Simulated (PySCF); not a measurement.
Molecule: SMILES O([SiH2]C)C=O, C₂H₆O₂Si.

Geometry:
```csv
atom,x (Å),y (Å),z (Å)
C1,-1.773,-0.352,-0.003
Si2,-0.240,0.700,0.089
O3,1.034,-0.436,0.351
C4,2.283,0.003,0.454
O5,2.609,1.155,0.387
H6,-2.665,0.281,-0.134
H7,-1.719,-1.051,-0.851
H8,-1.900,-0.937,0.920
H9,-0.280,1.645,1.238
H10,0.019,1.422,-1.186
H11,2.992,-0.838,0.611
```

Geometry PBE0-D3(BJ)/def2-SVP throughout; GIAO in PySCF, gas phase, one conformer, non-relativistic; equivalent atoms averaged; basis pcSseg-2.

(1) How do the shifts δ (against TMS, H2O at the same level) depend on the functional? (ppm; last column core-seconds on shared hosts with different chips, so compare them loosely; the GGAs took longer than the global hybrids here, which isn't the general rule, and the cause wasn't traced)

(2) Which nucleus moves most, in ppm?

Answers

(1) 
```tsv
functional	kind	C4	C1	Si2	O5	O3	H11	H9/H10	H6/H7/H8	core-s
HF	Hartree–Fock	170.5	-3.7	-15.5	433.3	173.0	7.75	4.69	0.39	28
LDA	LDA	171.3	-7.0	-8.6	474.9	248.6	8.21	5.58	0.37	49
PBE	GGA	165.9	-5.9	-11.8	455.9	235.1	8.23	5.33	0.37	52
BLYP	GGA	165.8	-5.5	-17.0	455.7	235.8	8.27	5.22	0.36	68
BP86	GGA	165.4	-5.7	-12.4	451.7	231.7	8.22	5.32	0.36	64
OPBE	GGA	160.8	-5.1	-7.7	439.6	223.7	8.19	5.22	0.37	64
KT2	GGA	158.1	-5.7	-11.3	428.2	221.5	8.14	5.29	0.36	65
KT3	GGA	156.5	-4.9	-12.7	423.6	217.8	8.15	5.07	0.37	66
B97-D	GGA	161.6	-5.1	-15.3	435.9	222.9	8.19	5.14	0.36	64
B3LYP	global hybrid	169.1	-5.2	-15.2	457.0	222.4	8.13	5.09	0.37	48
PBE0	global hybrid	169.5	-5.3	-10.5	456.2	218.0	8.07	5.15	0.38	50
mPW1PW91	global hybrid	169.6	-5.1	-10.7	456.1	216.9	8.06	5.11	0.38	51
WP04	global hybrid	169.5	-4.2	-17.2	440.6	211.2	7.93	4.49	0.37	28
B97-2	global hybrid	166.2	-5.0	-12.1	443.1	212.9	8.06	5.05	0.37	29
BHandHLYP	global hybrid	171.7	-4.6	-14.5	453.7	203.8	7.96	4.90	0.39	23
CAM-B3LYP	range-separated hybrid	172.8	-5.0	-13.1	459.7	217.6	8.07	5.06	0.39	32
wB97X-D	range-separated hybrid	171.0	-5.1	-11.0	454.1	211.7	8.02	5.08	0.38	35
LC-wPBE	range-separated hybrid	176.1	-4.8	-6.8	454.5	207.2	7.95	5.02	0.39	41
```

(2) O3 (oxygen bonded to C, Si): from 173.0 ppm with HF to 248.6 ppm with LDA. The smallest spread is 0.03 ppm, at H6/H7/H8. Proton shifts span only some 12 ppm, so a few tenths of a ppm matter as much there as several ppm in carbon.
